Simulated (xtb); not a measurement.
Species: CH4SSi, SMILES `C[Si]S` (charge 0, multiplicity 1).

### Question
Give a relaxed geometry from GFN2-xTB in xtb.

### Answer
This is not unique; one that fits is the end point of this relaxation (other conformers can exist; outside a Z-matrix the atoms follow the SMILES, hydrogens last).
Z-matrix (Å, degrees):
```
C
H 1 1.0879
H 1 1.0896 2 107.75
H 1 1.0902 2 107.79 3 115.66
Si 1 1.9127 2 111.59 3 -122.01
S 5 2.2011 1 96.84 2 -178.16
H 6 1.3255 5 95.13 1 -179.11
```
